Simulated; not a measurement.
Consider the formal exchange of groups at the Si–Si bond: `OC[SiH](O)[SiH3]` + `CC(F)(Cl)Cl` → `OC[SiH](O)F` + `CC([SiH3])(Cl)Cl`.

Program: an electronic-structure code. Geometries: PBE0-D4/def2-TZVP. ΔE: electronic, gas phase. CCSD(T)/CBS adds triple-zeta CCSD(T) − MP2 to the extrapolated MP2 energy (def2 sets, frozen cores). Functionals use def2-TZVPP. B3LYP here is the variant with VWN-RPA as its local correlation; programs differ in this. Each species was taken in one conformer, which may not be the lowest.

(1) Is it downhill or uphill in electronic energy at CCSD(T)/CBS, and by how much? (Best estimate.)

(2) What do these levels give: PBE-D4, r2SCAN-D4, PBE0-D4, PBE, r2SCAN, PBE0, B3LYP, CCSD/def2-TZVPP, CCSD(T)/def2-TZVPP, HF/def2-QZVPP, HF/CBS(def2), MP2/CBS(def2)? (An estimate is asked.)

Largest T1 diagnostic among the species: 0.012.

Results:

(1) The calculation gave: Downhill: ΔE = -55.1 kcal/mol.

(2) The program gave: PBE-D4 -45.4, r2SCAN-D4 -49.7, PBE0-D4 -48.1, PBE -44.5, r2SCAN -49.5, PBE0 -47.4, B3LYP -50.3, CCSD/def2-TZVPP -54.3, CCSD(T)/def2-TZVPP -53.8, HF/def2-QZVPP -56.0, HF/CBS(def2) -56.1, MP2/CBS(def2) -59.3 kcal/mol.

From PBE to PBE0 (25 % exact exchange), in def2-TZVPP and without D4, ΔE moves by −2.9 kcal/mol. The D4 term adds −1.5 kcal/mol with B3LYP and −0.7 kcal/mol with PBE0; it sums over pairs of atoms, weighted by their polarisabilities, and B3LYP, whose exchange is more repulsive, gets the larger term.

Wall-clock times of runs on species here (8 to 13 atoms): PBE-D4/def2-TZVPP single point (4 runs), 1.1 to 3.8 s each; r2SCAN-D4/def2-TZVPP single point (4 runs), 1.9 to 6.5 s each; PBE0-D4/def2-TZVP relaxation (4 runs), 10 to 61 s each; CCSD(T)/def2-TZVPP single point (4 runs), 24 s to 5.1 min each. They ran on 4 threads of Arm Neoverse V1 or Intel Xeon 6975P-C. The hosts were shared, and the program was a development build.
